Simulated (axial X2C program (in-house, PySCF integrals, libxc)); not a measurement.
**Spin–orbit effects down a group: molecules with At, PBE0**

Computed with an axial X2C code built on PySCF integrals, spin-free (one-electron X2C) or two-component (2c: spin–orbit coupling with atomic mean-field Coulomb and Gaunt terms, which also bring small scalar terms), in Dyall basis sets with cores contracted in-house; open shells are unrestricted.

Basis sets: At dyall-cv3z, Br dyall-cv3z, Cl dyall-av3z, F dyall-av3z.

```tsv
molecule	spin-free state	Re (Å)	ωe (cm⁻¹)	De (eV)	2c state	Re 2c (Å)	ωe 2c (cm⁻¹)	De 2c (eV)
AtF	M_S = 0, Λ = 0	1.996	592.1	2.87	Ω = 0	2.050	522.4	2.65
AtCl	M_S = 0, Λ = 0	2.409	368.1	2.34	Ω = 0	2.477	320.2	2.04
AtBr	M_S = 0, Λ = 0	2.552	248.8	2.12	Ω = 0	2.621	216.9	1.67
```

Each entry is the lowest single determinant of a limited PBE0 search at one distance. De goes to single-determinant-based atoms at the same level (for ions the charge split of lowest energy) and is withheld (n/a) where an atom does not fit its ground term or J level. Main or longest-lived isotopes. Some light 2c atoms are not at their ground J level, so De misses part of their lowering (0.04 eV or less). The functionals have no current term, which raises determinants with orbital currents.

Run times: 6 timed runs behind this (inputs of 2 atoms) took 5.7 to 14 s of wall time each (median 7.9 s), on 1 to 2 threads of various Arm Neoverse and Intel Xeon processors. The hosts were shared, so the times are rough.
